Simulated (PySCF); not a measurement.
C4H12F2In2, charge +1, doublet (typed; the unrestricted solution is spin-contaminated), geometry from GFN2-xTB of the parent state (such geometries of metal compounds can be far from the true shape) (a state made from the parent by changing its charge; the spin is typed, not shown lowest) (core potentials on In); DF-HF/def2-SVP run with PySCF.

Input for PySCF:
```python
from pyscf import gto, scf

mol = gto.Mole()
mol.atom = '''
    In    1.790358    0.022370    0.004458
    In   -1.791041   -0.022269   -0.004849
    F    -0.021930    1.431875   -0.001116
    C     2.172179    0.035975    2.198586
    H     1.956269   -0.960250    2.574404
    H     1.482509    0.760454    2.622489
    H     3.200461    0.311951    2.413098
    C     2.172284    0.019434   -2.189833
    H     1.943029   -0.976018   -2.559827
    H     3.204218    0.280286   -2.405978
    H     1.492410    0.750527   -2.618288
    F     0.021578   -1.432201    0.009201
    C    -2.183980   -0.020452    2.187396
    H    -3.201346   -0.335607    2.400537
    H    -2.010964    0.988417    2.551611
    H    -1.467554   -0.710681    2.624052
    C    -2.156806   -0.035270   -2.201899
    H    -1.456678   -0.752300   -2.621489
    H    -1.947130    0.963687   -2.574164
    H    -3.180658   -0.320608   -2.425507
'''
mol.basis = 'def2-svp'
mol.ecp = {'In': 'def2-svp'}
mol.charge = 1
mol.spin = 1
mol.verbose = 4
mol.build()

mf = scf.UHF(mol)
mf = mf.density_fit(auxbasis='def2-universal-jkfit')
mf.kernel()
mf.analyze()
```

Question: Predict the main parts of the log of this PySCF run.

Answer: 
```
PySCF version 2.14.0

[INPUT] verbose = 4
[INPUT] num. atoms = 20
[INPUT] num. electrons = 95
[INPUT] charge = 1
[INPUT] spin (= nelec alpha-beta = 2S) = 1
[INPUT] symmetry False subgroup None
[INPUT] Mole.unit = angstrom
[INPUT] Symbol           X                Y                Z      unit          X                Y                Z       unit  Magmom
[...]
nuclear repulsion = 697.54688611192
number of shells = 92
number of NR pGTOs = 350
number of NR cGTOs = 196
basis = def2-svp
ecp = {'In': 'def2-svp'}

******** <class 'pyscf.df.df_jk.DFUHF'> ********
method = DFUHF
initial guess = minao
damping factor = 0
level_shift factor = 0
DIIS = <class 'pyscf.scf.diis.CDIIS'>
diis_start_cycle = 1
diis_space = 8
diis_damp = 0
SCF conv_tol = 1e-09
SCF conv_tol_grad = None
SCF max_cycles = 50
direct_scf = False
number electrons alpha = 48  beta = 47
Set gradient conv threshold to 3.16228e-05
******** <class 'pyscf.df.df.DF'> ********
auxbasis = def2-universal-jkfit
init E= -691.258238014592

cycle= 1 E= -733.924705119179  delta_E= -42.7  |g|= 1.55  |ddm|= 12.2
cycle= 2 E= -734.987461414871  delta_E= -1.06  |g|= 0.792  |ddm|= 3.97
cycle= 3 E= -735.217424802764  delta_E= -0.23  |g|= 0.109  |ddm|= 0.929
cycle= 4 E= -735.224610414972  delta_E= -0.00719  |g|= 0.0536  |ddm|= 0.148
cycle= 5 E= -735.226673322714  delta_E= -0.00206  |g|= 0.0208  |ddm|= 0.0678
cycle= 6 E= -735.228056584543  delta_E= -0.00138  |g|= 0.0157  |ddm|= 0.0681
cycle= 7 E= -735.229203606304  delta_E= -0.00115  |g|= 0.0181  |ddm|= 0.0517
cycle= 8 E= -735.228432900392  delta_E= 0.000771  |g|= 0.0146  |ddm|= 0.0356
cycle= 9 E= -735.227910012987  delta_E= 0.000523  |g|= 0.00312  |ddm|= 0.097
cycle= 10 E= -735.227919979624  delta_E= -9.97e-06  |g|= 0.001  |ddm|= 0.0181
cycle= 11 E= -735.227922080389  delta_E= -2.1e-06  |g|= 0.000608  |ddm|= 0.00457
cycle= 12 E= -735.227922145574  delta_E= -6.52e-08  |g|= 0.000392  |ddm|= 0.00412
cycle= 13 E= -735.227921995111  delta_E= 1.5e-07  |g|= 0.000136  |ddm|= 0.00223
cycle= 14 E= -735.22792199497  delta_E= 1.41e-10  |g|= 2.56e-05  |ddm|= 0.000628
Extra cycle  E= -735.227921996049  delta_E= -1.08e-09  |g|= 1.53e-05  |ddm|= 4.98e-05
converged SCF energy = -735.227921996049  <S^2> = 0.87125003  2S+1 = 2.1177819
**** SCF Summaries ****
Total Energy =                        -735.227921996048849
Nuclear Repulsion Energy =             697.546886111919889
One-electron Energy =                -2538.360895761798020
Two-electron Energy =                 1105.586087653829281
Two-electron Coulomb Energy =         1182.175236636594491
DFT Exchange-Correlation Energy =      -76.589148982765209
**** MO energy ****
                             alpha | beta                alpha | beta
[...]
spin_pop of  0 In 4s       -0.00010
spin_pop of  0 In 5s       -0.18432
spin_pop of  0 In 6s       -0.00101
spin_pop of  0 In 7s        0.00003
spin_pop of  0 In 4px       0.00423
spin_pop of  0 In 4py      -0.00017
spin_pop of  0 In 4pz       0.00004
spin_pop of  0 In 5px       0.01212
spin_pop of  0 In 5py      -0.00002
spin_pop of  0 In 5pz      -0.00004
spin_pop of  0 In 6px       0.00504
spin_pop of  0 In 6py      -0.01512
spin_pop of  0 In 6pz       0.00003
spin_pop of  0 In 7px      -0.00094
spin_pop of  0 In 7py      -0.00211
spin_pop of  0 In 7pz       0.00001
spin_pop of  0 In 4dxy      0.00015
spin_pop of  0 In 4dyz      0.01031
spin_pop of  0 In 4dz^2     0.00422
spin_pop of  0 In 4dxz      0.00160
spin_pop of  0 In 4dx2-y2   -0.00004
spin_pop of  0 In 5dxy     -0.00010
spin_pop of  0 In 5dyz      0.00022
spin_pop of  0 In 5dz^2    -0.00050
spin_pop of  0 In 5dxz     -0.00171
spin_pop of  0 In 5dx2-y2    0.00021
spin_pop of  1 In 4s       -0.00010
spin_pop of  1 In 5s       -0.18460
spin_pop of  1 In 6s       -0.00101
spin_pop of  1 In 7s        0.00003
spin_pop of  1 In 4px       0.00424
spin_pop of  1 In 4py      -0.00017
spin_pop of  1 In 4pz       0.00004
spin_pop of  1 In 5px       0.01214
spin_pop of  1 In 5py      -0.00002
spin_pop of  1 In 5pz      -0.00004
spin_pop of  1 In 6px       0.00504
spin_pop of  1 In 6py      -0.01516
spin_pop of  1 In 6pz       0.00003
spin_pop of  1 In 7px      -0.00094
spin_pop of  1 In 7py      -0.00211
spin_pop of  1 In 7pz       0.00001
spin_pop of  1 In 4dxy      0.00016
spin_pop of  1 In 4dyz      0.01034
spin_pop of  1 In 4dz^2     0.00420
spin_pop of  1 In 4dxz      0.00161
spin_pop of  1 In 4dx2-y2   -0.00004
spin_pop of  1 In 5dxy     -0.00011
spin_pop of  1 In 5dyz      0.00022
spin_pop of  1 In 5dz^2    -0.00050
spin_pop of  1 In 5dxz     -0.00172
spin_pop of  1 In 5dx2-y2    0.00021
spin_pop of  2 F 1s       -0.00000
spin_pop of  2 F 2s       -0.00285
spin_pop of  2 F 3s       -0.00103
spin_pop of  2 F 2px      -0.00785
spin_pop of  2 F 2py      -0.00340
spin_pop of  2 F 2pz      -0.00089
spin_pop of  2 F 3px      -0.00062
spin_pop of  2 F 3py      -0.00032
spin_pop of  2 F 3pz      -0.00016
spin_pop of  2 F 3dxy     -0.00000
spin_pop of  2 F 3dyz     -0.00001
spin_pop of  2 F 3dz^2    -0.00000
spin_pop of  2 F 3dxz      0.00002
spin_pop of  2 F 3dx2-y2   -0.00001
spin_pop of  3 C 1s       -0.00000
spin_pop of  3 C 2s        0.03529
spin_pop of  3 C 3s        0.00066
spin_pop of  3 C 2px       0.01549
spin_pop of  3 C 2py       0.01123
spin_pop of  3 C 2pz       0.31257
spin_pop of  3 C 3px      -0.00036
spin_pop of  3 C 3py       0.00008
spin_pop of  3 C 3pz      -0.00213
spin_pop of  3 C 3dxy      0.00001
spin_pop of  3 C 3dyz     -0.00002
spin_pop of  3 C 3dz^2     0.00056
spin_pop of  3 C 3dxz      0.00003
spin_pop of  3 C 3dx2-y2   -0.00000
spin_pop of  4 H 1s       -0.01034
spin_pop of  4 H 2s        0.00044
spin_pop of  4 H 2px      -0.00000
spin_pop of  4 H 2py       0.00007
spin_pop of  4 H 2pz      -0.00009
spin_pop of  5 H 1s       -0.00945
spin_pop of  5 H 2s        0.00045
spin_pop of  5 H 2px       0.00005
spin_pop of  5 H 2py       0.00004
spin_pop of  5 H 2pz      -0.00011
spin_pop of  6 H 1s       -0.01242
spin_pop of  6 H 2s        0.00027
spin_pop of  6 H 2px       0.00000
spin_pop of  6 H 2py      -0.00000
spin_pop of  6 H 2pz      -0.00005
spin_pop of  7 C 1s       -0.00000
spin_pop of  7 C 2s        0.03531
spin_pop of  7 C 3s        0.00065
spin_pop of  7 C 2px       0.01551
spin_pop of  7 C 2py       0.01123
spin_pop of  7 C 2pz       0.31294
spin_pop of  7 C 3px      -0.00037
spin_pop of  7 C 3py       0.00008
spin_pop of  7 C 3pz      -0.00214
spin_pop of  7 C 3dxy      0.00002
spin_pop of  7 C 3dyz     -0.00002
spin_pop of  7 C 3dz^2     0.00056
spin_pop of  7 C 3dxz      0.00003
spin_pop of  7 C 3dx2-y2   -0.00000
spin_pop of  8 H 1s       -0.01033
spin_pop of  8 H 2s        0.00044
spin_pop of  8 H 2px      -0.00000
spin_pop of  8 H 2py       0.00007
spin_pop of  8 H 2pz      -0.00009
spin_pop of  9 H 1s       -0.01242
spin_pop of  9 H 2s        0.00028
spin_pop of  9 H 2px       0.00000
spin_pop of  9 H 2py      -0.00000
spin_pop of  9 H 2pz      -0.00005
spin_pop of  10 H 1s       -0.00950
spin_pop of  10 H 2s        0.00046
spin_pop of  10 H 2px       0.00005
spin_pop of  10 H 2py       0.00004
spin_pop of  10 H 2pz      -0.00011
spin_pop of  11 F 1s       -0.00000
spin_pop of  11 F 2s       -0.00285
spin_pop of  11 F 3s       -0.00103
spin_pop of  11 F 2px      -0.00784
spin_pop of  11 F 2py      -0.00340
spin_pop of  11 F 2pz      -0.00088
spin_pop of  11 F 3px      -0.00062
spin_pop of  11 F 3py      -0.00032
spin_pop of  11 F 3pz      -0.00015
spin_pop of  11 F 3dxy     -0.00000
spin_pop of  11 F 3dyz     -0.00001
spin_pop of  11 F 3dz^2    -0.00000
spin_pop of  11 F 3dxz      0.00002
spin_pop of  11 F 3dx2-y2   -0.00001
spin_pop of  12 C 1s       -0.00000
spin_pop of  12 C 2s        0.03531
spin_pop of  12 C 3s        0.00066
spin_pop of  12 C 2px       0.01577
spin_pop of  12 C 2py       0.01129
spin_pop of  12 C 2pz       0.31216
spin_pop of  12 C 3px      -0.00037
spin_pop of  12 C 3py       0.00008
spin_pop of  12 C 3pz      -0.00212
spin_pop of  12 C 3dxy      0.00001
spin_pop of  12 C 3dyz     -0.00002
spin_pop of  12 C 3dz^2     0.00056
spin_pop of  12 C 3dxz      0.00004
spin_pop of  12 C 3dx2-y2   -0.00000
spin_pop of  13 H 1s       -0.01239
spin_pop of  13 H 2s        0.00028
spin_pop of  13 H 2px       0.00000
spin_pop of  13 H 2py      -0.00000
spin_pop of  13 H 2pz      -0.00005
spin_pop of  14 H 1s       -0.01040
spin_pop of  14 H 2s        0.00044
spin_pop of  14 H 2px      -0.00000
spin_pop of  14 H 2py       0.00007
spin_pop of  14 H 2pz      -0.00009
spin_pop of  15 H 1s       -0.00939
spin_pop of  15 H 2s        0.00045
spin_pop of  15 H 2px       0.00006
spin_pop of  15 H 2py       0.00003
spin_pop of  15 H 2pz      -0.00011
spin_pop of  16 C 1s       -0.00000
spin_pop of  16 C 2s        0.03538
spin_pop of  16 C 3s        0.00065
spin_pop of  16 C 2px       0.01498
spin_pop of  16 C 2py       0.01128
spin_pop of  16 C 2pz       0.31410
spin_pop of  16 C 3px      -0.00037
spin_pop of  16 C 3py       0.00008
spin_pop of  16 C 3pz      -0.00214
spin_pop of  16 C 3dxy      0.00001
spin_pop of  16 C 3dyz     -0.00002
spin_pop of  16 C 3dz^2     0.00057
spin_pop of  16 C 3dxz      0.00003
spin_pop of  16 C 3dx2-y2    0.00000
spin_pop of  17 H 1s       -0.00948
spin_pop of  17 H 2s        0.00046
spin_pop of  17 H 2px       0.00005
spin_pop of  17 H 2py       0.00004
spin_pop of  17 H 2pz      -0.00011
spin_pop of  18 H 1s       -0.01038
spin_pop of  18 H 2s        0.00044
spin_pop of  18 H 2px      -0.00000
spin_pop of  18 H 2py       0.00007
spin_pop of  18 H 2pz      -0.00009
spin_pop of  19 H 1s       -0.01242
spin_pop of  19 H 2s        0.00028
spin_pop of  19 H 2px       0.00000
spin_pop of  19 H 2py      -0.00000
spin_pop of  19 H 2pz      -0.00006
In total            48.00000 | 47.00000

WARN: System has nonzero charge 1; the dipole moment is origin-dependent.
Location of origin: [0. 0. 0.]

Dipole moment(X, Y, Z, Debye): -0.00732,  0.00470, -0.02410
```
